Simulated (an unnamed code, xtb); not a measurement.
## Isomers of C6H7Cl2+ in order of energy

4 gas-phase structures of C6H7Cl2+, from a drawn sample of its isomers (lower ones may exist). Each was relaxed with GFN2-xTB; where two conformers were screened, the lower at r2SCAN-D4/def2-SVP is listed:

A. `C[C+](C)C#CC(Cl)Cl`, a singlet
B. `ClC(Cl)[C@@H]1C=C[CH+]C1`, a singlet
C. a singlet given by its coordinates
D. `C[CH+]/C=C/C(Cl)=C/Cl`, a singlet

C (Å):

```yaml
atoms:
  - { symbol: C, position_ang: [0.2089, 3.1433, 0.6791] }
  - { symbol: C, position_ang: [-0.1654, 2.3807, -0.5796] }
  - { symbol: C, position_ang: [-1.0159, 1.1880, -0.1516] }
  - { symbol: C, position_ang: [-0.2601, 0.3852, 0.8572] }
  - { symbol: C, position_ang: [-0.5516, -0.7996, 1.6342] }
  - { symbol: C, position_ang: [0.4894, -0.8528, 0.8178] }
  - { symbol: Cl, position_ang: [-1.1390, 4.0835, 1.3466] }
  - { symbol: Cl, position_ang: [0.6627, 1.8536, 1.8761] }
  - { symbol: H, position_ang: [1.0827, 3.7889, 0.5784] }
  - { symbol: H, position_ang: [-0.7195, 3.0355, -1.2511] }
  - { symbol: H, position_ang: [0.7401, 2.0450, -1.0883] }
  - { symbol: H, position_ang: [-1.2374, 0.5442, -1.0042] }
  - { symbol: H, position_ang: [-1.9573, 1.5405, 0.2754] }
  - { symbol: H, position_ang: [-1.1858, -1.2488, 2.3608] }
  - { symbol: H, position_ang: [1.3157, -1.3788, 0.4024] }
```

Close contacts (Å): C1–C2 1.52, C1–Cl7 1.77, C1–Cl8 1.82, C2–C3 1.53, C3–C4 1.49, C4–C5 1.45, C4–C6 1.45, C4–Cl8 2.01, C5–C6 1.32, C1–H9 1.09, C2–H10 1.09, C2–H11 1.09, C3–H12 1.09, C3–H13 1.09, C5–H14 1.06, C6–H15 1.06.

**Question.** Which do you expect lowest at r2SCAN-D4/def2-SVP, and how would the others follow?

**Answer.** Calculated order at r2SCAN-D4/def2-SVP: D (0.0), B (1.7), C (40.1), A (41.4) kcal/mol. CCSD(T)/def2-SVP + ΔMP2/def2-TZVPP after further relaxation puts B lowest instead.

Energies above the lowest of each column, in kcal/mol; the last columns are at B3LYP/def2-SVP geometries and were run for some of them only (a dash: not run or not comparable):

| structure | GFN2-xTB | HF/STO-3G | r2SCAN-D4/def2-SVP | B3LYP/def2-SVP | CCSD(T)/def2-SVP + ΔMP2/def2-TZVPP |
| --- | --- | --- | --- | --- | --- |
| D | 2.4 | 35.7 | 0.0 | 0.0 | 3.3 |
| B | 0.0 | 0.0 | 1.7 | 5.0 | 0.0 |
| C | 27.7 | 46.1 | 40.1 | – | – |
| A | 23.6 | 50.4 | 41.4 | – | – |

CCSD(T)/def2-SVP + ΔMP2/def2-TZVPP puts B lowest of those it was run on; r2SCAN-D4/def2-SVP picks D, B3LYP/def2-SVP picks D. CCSD(T)/def2-SVP + ΔMP2/def2-TZVPP orders those it was run on as B (0.0), D (3.3) kcal/mol. Flexible structures stand in one conformer each, not always the lowest. Frequencies (GFN2-xTB) were run for B, D alone. ΔMP2 is the change of the MP2 energy from the smaller to the larger basis.

Over these structures GFN2-xTB departs from r2SCAN-D4/def2-SVP by 7.7 kcal/mol on average once a common shift is removed. The r2SCAN-D4/def2-SVP energy: about 1.9 s on a shared host (unnamed code).

Hardware for the timed runs behind this: 4 threads of Arm Neoverse V2. The machines were shared, and the unnamed code was a development build.
